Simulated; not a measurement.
Reactions of `CC[AsH][SiH3]`.

Calculated with an electronic-structure code (gas phase, PBE0-D4/def2-TZVP geometries, no zero-point term in ΔE). CCSD(T)/CBS adds triple-zeta CCSD(T) − MP2 to the extrapolated MP2 energy (def2 sets, frozen cores). This one scheme is used for every species, atoms too. No spin–orbit coupling; open shells (•) take unrestricted orbitals. Spin–orbit coupling would lower the free atoms: a little for C, Si. Bonds to As, Ti are less sure, by a few kJ/mol each and by 10 to 20 or more in all where they break to atoms, as the def2 sets lack core-valence functions. Scalar relativity is left out up to krypton. One conformer a species, not always the lowest.

(1) Order these by ΔE at CCSD(T)/CBS, lowest first. (An estimate is asked.)
A. `CC[AsH][SiH3]` + SiH₄ → `[SiH3]C[AsH][SiH3]` + CH₄
B. `CC[AsH][SiH3]` + `[OH][AlH2]` → `CC[O][AlH2]` + `[SiH3][AsH2]`
C. `CC[AsH][SiH3]` + `[OH][Ti]([F])([F])[F]` → `CC[O][Ti]([F])([F])[F]` + `[SiH3][AsH2]`
D. `CC[AsH][SiH3]` + CH₃OH → `CO[AsH][SiH3]` + ethane
E. `CC[AsH][SiH3]` → `C[AsH][SiH3]` + `[CH2]` (triplet)
F. `CC[AsH][SiH3]` → As• + 2 C• + 9 H• + Si•

Largest T1 diagnostic: 0.023, for `[OH][Ti]([F])([F])[F]`.

Answers

(1) A (-0.52 eV), D (+0.06 eV), C (+0.29 eV), B (+0.57 eV), E (+4.49 eV), F (+44.64 eV).

Wall-clock times of runs on species here: PBE0-D4/def2-TZVP vibrational analysis (13 runs), 1.7 s to 13 min each. They ran on 2 to 4 threads of various AMD EPYC and Arm Neoverse processors (where recorded), plus one NVIDIA H100 GPU for one of the runs. Some shared hosts and GPUs; development build.
